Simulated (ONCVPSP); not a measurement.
## Scattering properties, ONCV potential for californium (Cf)

ONCVPSP 4.0.1 input, shortened (lines: element, Z, core and valence counts, functional; n l f; lmax; l rc ep ncon nbas qcut; lloc lpopt rc5 dvloc0; l nproj debl; icmod fcfact rcfact), PBE, scalar-relativistic:

```
  Cf 98.00   13    4        4      upf
    1    0    2.00
    2    0    2.00
    2    1    6.00
    3    0    2.00
    3    1    6.00
    3    2   10.00
    4    0    2.00
    4    1    6.00
    4    2   10.00
    4    3   14.00
    5    0    2.00
    5    1    6.00
    5    2   10.00
    5    3   10.00
    6    0    2.00
    6    1    6.00
    7    0    2.00
    3
    0    2.30    0.00    3    8    6.50
    1    2.55    0.00    4    7    5.50
    2    2.40    0.10    4    8    3.50
    3    1.20    0.00    4    9   16.80
    4    5    1.15    0.00
    0    2    0.90
    1    2    2.20
    2    2    2.40
    3    2    3.40
    0    0.00    0.00
```

In the d channel the program set the typed energies aside and used 0.050, 2.450 Ha.

The phase is arctan(r·R′/R) of the radial function R(r), unwrapped; energies in Ha, scanned from -4 to 5 Ha. A pole is an energy at which the radial function vanishes at the test radius. The pseudo phase is shifted by a multiple of π to meet the all-electron one at the reference energy, and phase errors are pseudo minus all-electron; the curves can meet again beyond the range given. Levels narrower than the energy grid can be missing from the lists of poles.

```json
{"channel": "s", "radius (bohr)": "2.34", "reference energy (Ha)": "-0.15", "poles, all-electron": "-1.95, 3.00", "poles, pseudo": "-1.95, 2.94", "unbroken range about the reference energy with phases within 0.05 rad": "below 4.5", "phase error 1 Ha above the reference energy (rad)": "-0.001"}
{"channel": "p", "radius (bohr)": "2.59", "reference energy (Ha)": "-0.89", "poles, all-electron": "-0.67, 3.25", "poles, pseudo": "-0.67, 3.26", "unbroken range about the reference energy with phases within 0.05 rad": "below 0.2", "phase error 1 Ha above the reference energy (rad)": "-0.007"}
{"channel": "d", "radius (bohr)": "2.44", "reference energy (Ha)": "0.05", "poles, all-electron": "1.05", "poles, pseudo": "1.05, 4.44", "unbroken range about the reference energy with phases within 0.05 rad": "below 4.2", "phase error 1 Ha above the reference energy (rad)": "-0.000"}
{"channel": "f", "radius (bohr)": "1.22", "reference energy (Ha)": "-0.15", "poles, all-electron": "2.24", "poles, pseudo": "2.24", "unbroken range about the reference energy with phases within 0.05 rad": "the whole range", "phase error 1 Ha above the reference energy (rad)": "-0.000"}
```

Note: ghosts flagged at negative energy: s at -165.7 eV; GHOST(+) flagged for p at 7.3 eV, d at 124.0 eV. A true bound ghost makes a file unfit for plane-wave use.

Phases in the p channel:

```
E (Ha)  all-electron  pseudo
 -3.98         1.399   1.399
 -3.50         1.382   1.382
 -3.02         1.359   1.359
 -2.54         1.326   1.326
 -2.06         1.269   1.268
 -1.58         1.124   1.124
 -1.10        -0.268  -0.270
 -0.62        -1.604  -1.604
 -0.14        -1.814  -1.815
  0.34        -2.079  -2.059
  0.82        -3.021  -3.017
  1.30        -4.188  -4.188
  1.78        -4.481  -4.481
  2.26        -4.596  -4.595
  2.74        -4.661  -4.661
  3.22        -4.709  -4.709
  3.70        -4.752  -4.752
  4.18        -4.800  -4.801
  4.66        -4.867  -4.872
```

Time and hardware: the ONCVPSP run behind this took 9.1 s (wall time) on one thread (processor not recorded).
